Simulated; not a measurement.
The structure below was handed to an optimiser as a first guess. C4H7 (intended: SMILES [CH]=C(C)C), all coordinates scaled by 1.25.

```xyz
11

C     -0.8076     1.9652     0.1924
C     -0.1359     0.5001     0.0499
C      1.7231     0.2169    -0.0086
C     -1.1535    -1.1039    -0.0799
H     -2.0185     2.5125     0.2564
H      2.3955     1.3688     0.2451
H      2.0848    -0.7201     0.9110
H      2.0844    -0.2365    -1.2408
H     -2.4815    -0.8353    -0.1804
H     -0.7529    -1.8056    -1.1735
H     -0.9379    -1.8621     1.0285
```
Charge 0, spin multiplicity 2.

Describe the outcome of relaxing it with PBE-D3(BJ)/def2-TZVP, unrestricted as run.

After 12 energy evaluations the energy has fallen by 205.5 kcal/mol and the intended bonds are there. Against the start: Newly counted as bonds: C1–H5 (1.33 → 1.09 Å), C2–C3 (1.88 → 1.51 Å), C2–C4 (1.90 → 1.52 Å), C3–H6 (1.36 → 1.10 Å), C3–H7 (1.36 → 1.10 Å), C3–H8 (1.36 → 1.10 Å), C4–H9 (1.36 → 1.10 Å), C4–H10 (1.36 → 1.10 Å), C4–H11 (1.36 → 1.10 Å). The end point (Cs): minimum.

Final geometry:
Bonds (Å): C1–C2 1.318, C1–H5 1.088, C2–C3 1.509, C2–C4 1.517, C3–H6 1.096, C3–H7 1.102, C3–H8 1.102, C4–H9 1.097, C4–H10 1.102, C4–H11 1.102; angles (°): C2–C1–H5 137.6, C1–C2–C3 122.6, C1–C2–C4 121.7, C3–C2–C4 115.7, C2–C3–H6 111.6, C2–C3–H7 110.4, C2–C3–H8 110.5, H6–C3–H7 108.7, H6–C3–H8 108.7, H7–C3–H8 106.9, C2–C4–H9 112.1, C2–C4–H10 110.2, C2–C4–H11 110.2, H9–C4–H10 108.5, H9–C4–H11 108.5, H10–C4–H11 107.2.

At the end point <S²> = 0.76. Bonds are judged by distance (1.2 times the sum of covalent radii, 1.32 for bridging hydrogen, 1.5 where pieces are held stiffly; atoms across a flat four-ring of two O, N, S or halogen bridges, and doubly bridged s-block atoms, are not joined).
